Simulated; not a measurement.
Species: Cm2+. Configuration: [Rn] 5f8 (the NIST ground configuration).

Calculated with a radial shooting solver on a logarithmic mesh with Libxc functionals: Dirac Kohn-Sham, LDA (Slater exchange, Perdew-Zunger correlation), spin-unpolarised, spherical densities, finite nucleus; open shells are shared between the two j in proportion to 2j + 1; Fermi nuclear charge, rms radius 5.8153 fm.

Energy parts (eV):
part                       energy
total                  -852353.58
kinetic                1067368.20
electron-nucleus      -2221005.90
Hartree                 314959.50
exchange-correlation    -13675.38

Orbitals (lengths in bohr, moments of r in powers of bohr; <r^-3> diverges for s and p1/2; r(max) is where P^2 peaks):
1s1/2: occ. 2; eigenvalue (eV) -128278.6; r(max) 0.007518; <r^4> 1.564e-07
2s1/2: occ. 2; eigenvalue (eV) -24365.98; r(max) 0.04549; <r^4> 0.00002073
2p1/2: occ. 2; eigenvalue (eV) -23567.96; r(max) 0.03202; <r^4> 0.00001165
2p3/2: occ. 4; eigenvalue (eV) -18833.78; r(max) 0.04149; <r^-3> 41270; <r^4> 0.00002370
3s1/2: occ. 2; eigenvalue (eV) -6243.640; r(max) 0.1287; <r^4> 0.0007360
3p1/2: occ. 2; eigenvalue (eV) -5871.732; r(max) 0.1187; <r^4> 0.0006171
3p3/2: occ. 4; eigenvalue (eV) -4768.905; r(max) 0.1374; <r^-3> 10430; <r^4> 0.001034
3d3/2: occ. 4; eigenvalue (eV) -4174.500; r(max) 0.1052; <r^-3> 1865; <r^4> 0.0006464
3d5/2: occ. 6; eigenvalue (eV) -3956.075; r(max) 0.1101; <r^-3> 1398; <r^4> 0.0007472
4s1/2: occ. 2; eigenvalue (eV) -1638.248; r(max) 0.2857; <r^4> 0.01463
4p1/2: occ. 2; eigenvalue (eV) -1467.004; r(max) 0.2810; <r^4> 0.01468
4p3/2: occ. 4; eigenvalue (eV) -1173.065; r(max) 0.3169; <r^-3> 2816; <r^4> 0.02334
4d3/2: occ. 4; eigenvalue (eV) -899.2755; r(max) 0.3039; <r^-3> 477.5; <r^4> 0.02385
4d5/2: occ. 6; eigenvalue (eV) -845.9920; r(max) 0.3140; <r^-3> 347.7; <r^4> 0.02702
4f5/2: occ. 6; eigenvalue (eV) -485.0852; r(max) 0.2640; <r^-3> 88.21; <r^4> 0.02671
4f7/2: occ. 8; eigenvalue (eV) -470.6959; r(max) 0.2684; <r^-3> 82.07; <r^4> 0.02835
5s1/2: occ. 2; eigenvalue (eV) -380.5103; r(max) 0.5863; <r^4> 0.2490
5p1/2: occ. 2; eigenvalue (eV) -311.4257; r(max) 0.6001; <r^4> 0.2923
5p3/2: occ. 4; eigenvalue (eV) -237.8161; r(max) 0.6732; <r^-3> 701.5; <r^4> 0.4717
5d3/2: occ. 4; eigenvalue (eV) -136.1565; r(max) 0.7194; <r^-3> 100.1; <r^4> 0.7635
5d5/2: occ. 6; eigenvalue (eV) -125.2049; r(max) 0.7430; <r^-3> 71.61; <r^4> 0.8811
5f5/2: occ. 3.42857; eigenvalue (eV) -17.6941; r(max) 0.9189; <r^-3> 8.601; <r^4> 8.535
5f7/2: occ. 4.57143; eigenvalue (eV) -16.3721; r(max) 0.9383; <r^-3> 7.696; <r^4> 10.17
6s1/2: occ. 2; eigenvalue (eV) -66.3854; r(max) 1.240; <r^4> 6.170
6p1/2: occ. 2; eigenvalue (eV) -46.2133; r(max) 1.349; <r^4> 10.07
6p3/2: occ. 4; eigenvalue (eV) -34.7209; r(max) 1.560; <r^-3> 102.7; <r^4> 19.03

The highest occupied level is 5f7/2 at -16.372 eV. The electron density at the nucleus is 8.632e+06 e/bohr^3. Summed over all electrons, <r^2> = 55.66 bohr^2, which gives a Langevin (diamagnetic) susceptibility term of -44.1 x 10^-6 cm^3/mol. The density falls to 0.001 e/bohr^3 at r = 3.68 bohr. For comparison, the ionisation energy in NIST's Atomic Spectra Database is 20.1 eV (semi-empirical). In exact Kohn-Sham theory the highest level is minus the ionisation energy, but local and semilocal functionals leave it too shallow, through self-interaction and a potential that decays too fast; potentials with the right tail come closer.

Beside tabulated values, note that spin-unpolarised runs miss the spin-polarisation part of the exchange energy of open shells.

Timing: the run behind this took 0.16 s on one thread (processor not recorded).
